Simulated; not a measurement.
`FCC1(F)CC1` + `N[SiH2]F` → `FCN[SiH2]F` + `FC1CC1`  (substitution at a C–C bond)

Gas-phase electronic energies from the program, PBE0-D4/def2-TZVP geometries. CCSD(T)/CBS adds triple-zeta CCSD(T) − MP2 to the extrapolated MP2 energy (def2 sets, frozen cores). Functionals use def2-TZVPP. B3LYP here is the variant with VWN-RPA as its local correlation; programs differ in this. One conformer a species, not always the lowest.

Problem. Is it downhill or uphill in electronic energy at CCSD(T)/CBS, and by how much? (An estimate is asked.)

Solution. The program gave: Uphill: ΔE = +22.9 kJ/mol.

Problem. What do these levels give: PBE-D4, r2SCAN-D4, PBE0-D4, ωB97M-V, PBE, PBE0, B3LYP, HF/def2-TZVPP, SCS-MP2/def2-TZVPP, HF/def2-QZVPP, MP2/def2-QZVPP, SCS-MP2/def2-QZVPP? (Best estimate.)

Solution. The program gave: PBE-D4 14.6, r2SCAN-D4 20.2, PBE0-D4 17.4, ωB97M-V 21.1, PBE 13.7, PBE0 16.7, B3LYP 14.8, HF/def2-TZVPP 18.5, SCS-MP2/def2-TZVPP 20.4, HF/def2-QZVPP 18.2, MP2/def2-QZVPP 22.8, SCS-MP2/def2-QZVPP 21.2 kJ/mol.

Largest T1 diagnostic among the species: 0.011.

Wall-clock times of runs on species here (7 to 12 atoms): PBE-D4/def2-TZVPP single point (4 runs), 1.7 to 2.6 s each; CCSD(T)/def2-TZVPP single point (4 runs), 21 s to 3.7 min each. They ran on 2 to 4 threads of AMD EPYC 7B13 or Arm Neoverse V2 (where recorded). Some hosts were shared with other jobs. The program was a development build.
